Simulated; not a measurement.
Values are calculated unless marked as measured or tabulated.
Species: Ra LXVIII. Configuration: [Ar] 3d3.

Level of theory: non-relativistic Kohn-Sham, PBE, spin-polarised, spherical densities, point nucleus; open shells are filled with parallel spins first (spin-orbit coupling, left out, can overturn this in heavy ions); relativity is left out, which matters for an element this heavy (a radial shooting solver on a logarithmic mesh with Libxc functionals).

Energy parts (hartree):
total: -18276.8982
kinetic: 18275.8244
electron-nucleus: -38407.3222
Hartree: 2070.7653
exchange-correlation: -216.1656

Orbitals (lengths in bohr, moments of r in powers of bohr; <r^-3> diverges for s and p1/2):
| orbital | occ. | eigenvalue (hartree) | <r^4> | <r> | <r^2> | <r^-3> |
|---|---|---|---|---|---|---|
| 1s up | 1 | -3551.153 | 3.920e-07 | 0.01719 | 0.0003946 | - |
| 1s down | 1 | -3551.142 | 3.919e-07 | 0.01719 | 0.0003946 | - |
| 2s up | 1 | -758.4869 | 0.00005951 | 0.07154 | 0.005987 | - |
| 2s down | 1 | -757.6179 | 0.00005939 | 0.07150 | 0.005980 | - |
| 2p up | 3 | -740.3477 | 0.00003687 | 0.06036 | 0.004398 | 24780 |
| 2p down | 3 | -739.7287 | 0.00003675 | 0.06031 | 0.004390 | 24820 |
| 3s up | 1 | -301.8760 | 0.001564 | 0.1701 | 0.03286 | - |
| 3s down | 1 | -301.1827 | 0.001572 | 0.1703 | 0.03295 | - |
| 3p up | 3 | -294.3556 | 0.001322 | 0.1604 | 0.02964 | 6333 |
| 3p down | 3 | -293.5711 | 0.001330 | 0.1607 | 0.02973 | 6297 |
| 3d up | 3 | -281.9500 | 0.0007883 | 0.1378 | 0.02187 | 1157 |
| 3d down | 0 | -280.8700 | 0.0007954 | 0.1381 | 0.02196 | 1154 |

The highest occupied level is 3d up at -7672.3 eV. Spin moment in Bohr magnetons: 3. Summed over all electrons, <r^2> = 0.3486 bohr^2, which gives a Langevin (diamagnetic) susceptibility term of -0.276 x 10^-6 cm^3/mol. For comparison, the ionisation energy in NIST's Atomic Spectra Database is 7890 eV (theoretical). In exact Kohn-Sham theory the highest level is minus the ionisation energy, but local and semilocal functionals leave it too shallow, through self-interaction and a potential that decays too fast; potentials with the right tail come closer. Virial ratio -V/T = 2.00006.

Cost: the run behind this took 0.1 s of wall time on one thread (processor not recorded).
